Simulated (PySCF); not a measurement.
Bonds: Cu1-C2 1.787 Å, Cu1-O4 1.762 Å, C2-O3 1.133 Å. O4 carries H5.

Geometry: PBE0-D3(BJ)/def2-SVP; GIAO shifts from PySCF, gas phase, non-relativistic, averaged over equivalent atoms.

At PBE/pcSseg-1 (pcSseg-2 on Cu) (129 basis functions, 26 s wall time on 1 thread of an x86-64 server CPU, shared host):
```csv
atoms,δ (ppm)
C2,165.8
O3,361.8
O4,62.1
H5,1.93
```

Shifts are taken against calculated references (same method and geometry level): ¹³C (180.03 ppm) and ¹H (31.20 ppm) vs TMS; ¹⁷O (334.63 ppm) against H2O.

Q: Estimate the result of repeating the calculation with PBE0/pcSseg-1 (pcSseg-2 on Cu).

A: 
| atoms | δ at PBE0/pcSseg-1 (pcSseg-2 on Cu) | change |
| --- | --- | --- |
| C2 | 177.5 | +11.7 |
| O3 | 375.0 | +13.2 |
| O4 | 20.1 | -42.0 |
| H5 | 0.73 | -1.20 |

Chemical shifts δ = σref − σ; ¹³C (184.41 ppm), ¹H (31.27 ppm) vs TMS; H2O for ¹⁷O (334.56 ppm), all at this level.

The largest change is at O4 (oxygen bonded to Cu, H). Cost: 129 basis functions, 20 s wall time on 1 thread of an x86-64 server CPU, shared host.

Unscaled 17O shifts of doubly bonded oxygen tend to come out too high, by tens of ppm or more. Experimental scales use liquid or dissolved standards, which lie at an offset from isolated H2O (liquid H2O: subtract about 36 ppm).
